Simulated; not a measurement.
Bh3+, configuration [Rn] 5f14 6d4.

Calculated with a radial shooting solver on a logarithmic mesh with Libxc functionals: scalar-relativistic Kohn-Sham, PBE, spin-unpolarised, spherical densities, finite nucleus; Fermi nuclear charge, rms radius 5.97 fm (estimated from 0.836 A^(1/3) + 0.57 fm).

Energy parts (eV):
total: -1128668.70
kinetic: 1439488.80
electron-nucleus: -2956387.12
Hartree: 405218.27
exchange-correlation: -16988.66

Orbitals (lengths in bohr, moments of r in powers of bohr):
| orbital | occ. | eigenvalue (eV) | <r^4> |
|---|---|---|---|
| 1s | 2 | -169893.1 | 8.308e-08 |
| 2s | 2 | -33845.73 | 0.00001044 |
| 2p | 6 | -26239.72 | 0.00001160 |
| 3s | 2 | -8968.823 | 0.0003689 |
| 3p | 6 | -6924.114 | 0.0005119 |
| 3d | 10 | -5557.276 | 0.0004075 |
| 4s | 2 | -2509.337 | 0.006968 |
| 4p | 6 | -1846.197 | 0.01076 |
| 4d | 10 | -1325.377 | 0.01311 |
| 4f | 14 | -823.3477 | 0.01239 |
| 5s | 2 | -636.7217 | 0.1056 |
| 5p | 6 | -419.4220 | 0.1871 |
| 5d | 10 | -234.5054 | 0.3372 |
| 6s | 2 | -126.2574 | 2.148 |
| 6p | 6 | -72.2416 | 5.553 |
| 5f | 14 | -65.0425 | 1.174 |
| 6d | 4 | -30.8439 | 27.00 |

The highest occupied level is 6d at -30.844 eV. The electron density at the nucleus is 2.567e+07 e/bohr^3 (large components only). The density falls to 0.001 e/bohr^3 at r = 3.65 bohr.

Time and hardware: the run behind this took 0.15 s of wall time on one thread (processor not recorded).
